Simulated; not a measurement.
The same path of BCl2HO + H2 (7 atoms, charge 0, multiplicity 1) was run 3 times with different band settings. Lost on the way: H6–H7. Made: B1–H6, O2–H7.

Theory: RKS PBE0-D4/def2-SVP.

Relaxed end points:

```xyz
7
Properties=species:S:1:pos:R:3
B -0.029 -0.540 0.067
O -0.023 -0.765 1.387
H -0.866 -0.565 1.810
Cl 1.431 -0.844 -0.848
Cl -1.477 0.049 -0.757
H 0.082 2.564 0.789
H 0.549 2.318 1.338
```

```xyz
7
Properties=species:S:1:pos:R:3
B 0.183 0.606 -0.015
O -0.110 0.391 1.594
H 0.259 -0.488 1.796
Cl 1.114 -0.911 -0.436
Cl -1.510 0.677 -0.701
H 0.810 1.626 -0.112
H -1.079 0.318 1.660
```

Common settings: movable images 9; climbing image yes; spring 5.0 eV/Å²; force threshold 0.05 eV/Å; end points relaxed.

| run | optimiser | start path | iteration limit | largest step |
| --- | --- | --- | --- | --- |
| 1 | quadratic models (default) | through a guess of the saddle point | 44 | default |
| 2 | quadratic models (default) | straight line | 44 | default |
| 3 | lbfgs | through a guess of the saddle point | 41 | 0.02 Å |

Question: What does each run give, and how far can it be trusted?

Answer: Run 1: converged after 20 iterations, highest image 1.775 eV above the first end. A vibrational analysis at the climbing image gives one clearly imaginary mode, 1383i cm⁻¹: a first-order saddle point.
Run 2: converged after 25 iterations, highest image 1.775 eV above the first end. Another band between the same ends (9 images) ends at a top of the same energy, where a vibrational analysis finds 1 clearly imaginary mode.
Run 3: not converged after 41 iterations, highest image 1.784 eV above the first end. The band didn't meet its force threshold, so its energies are provisional: the largest band force was still 0.37 eV/Å, and over the last iterations the top stayed at 1.79 eV.
The orbitals stay closed-shell, which can raise the energy where a bond breaks towards radicals; this wasn't checked here.

Cost: 6 timed runs behind this (1 unconverged or failed) lasted 52 s to 15 min of wall time each (median 4.5 min), on one thread of Arm Neoverse V2. For example: PBE0-D4/def2-SVP relaxation (2 runs, 7 atoms), 52 to 88 s each; PBE0-D4/def2-SVP vibrational analysis, 72 s; PBE0-D4/def2-SVP path search (2 runs, 7 atoms), 7.6 to 10 min each. Launch command: `dft run input.yaml --threads 1 --pin off --max-ram 2048MiB --backend cpu --events-out ev --progress --plain --runs-dir out`. Each time covers all that its run computed. The hosts were shared, so the times are rough. The program was a development build.
